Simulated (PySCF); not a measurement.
**Correlation energy of Ar²⁺ (argon, charge +2)**

[Ne] 3s2 3p3 3d1, high-spin 5D determinant (an excited configuration). Computed with PySCF 2.14 in x2c-QZVPPall with one added diffuse shell each of s, p, d, f type (10s7p5d3f1g, 86 functions), with scalar relativity by spin-free X2C-1e. Frozen: [Ne]; 6 electrons correlated.

```csv
level,correlation energy (mhartree)
CCSD,-140.29
(T),-3.90
CCSD(T),-144.19
```

Diagnostics: T1 = 0.0039, D1 = 0.0076, largest double amplitude 0.052.

Q: Is a single reference adequate?

A: Yes: T1 lies below 0.03 and no double amplitude reaches 0.07.
